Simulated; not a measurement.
Mean bond length (Å) of eight compounds of closed-shell metals: PBE-D3(BJ) beside B3LYP-D3(BJ), computed with an electronic-structure code for isolated molecules in the bases named; differences from unrounded values. The eight are the first of their class met in an unordered collection, after screening for sound electronic states; none was chosen by its value. Each level has its own optimised geometry.

| molecule | basis | B3LYP-D3(BJ) | PBE-D3(BJ) | difference |
|---|---|---|---|---|
| GaH3Se2, SMILES [SeH][GaH][SeH] | def2-SVP | 1.839 | 1.845 | 0.006 |
| Zn(SeH)2 (H2Se2Zn), SMILES [SeH][Zn][SeH] | def2-SVP | 1.893 | 1.893 | 0.000 |
| C3H6AlF, SMILES C=[CH][Al]([CH3])[F] | def2-SVP | 1.351 | 1.359 | 0.008 |
| H₃NSeZn, SMILES [Zn]([SeH])[NH2] | def2-SVP | 1.530 | 1.535 | 0.005 |
| CH7AlGeO, SMILES C[O][AlH][GeH3] | def2-SVP | 1.512 | 1.521 | 0.009 |
| C₃H₉Al, SMILES [CH3][Al]([CH3])[CH3] | def2-SVP | 1.320 | 1.327 | 0.007 |
| Al2(mu-Br)2(H)4 (Al2Br2H4), SMILES [AlH2][Br].[AlH2][Br] (of the two monomers; the molecule is their bridged dimer), neutral, multiplicity 1 | def2-SVP | 2.031 | 2.039 | 0.008 |
| Al(Cl)2(NHMe) (CH₄AlCl₂N), SMILES C[NH][Al]([Cl])[Cl] | def2-SVP | 1.468 | 1.475 | 0.007 |

PBE-D3(BJ) lies below B3LYP-D3(BJ) in 0 and above it in 7 of the eight; the mean signed difference is 0.006 and the largest 0.009 Å.
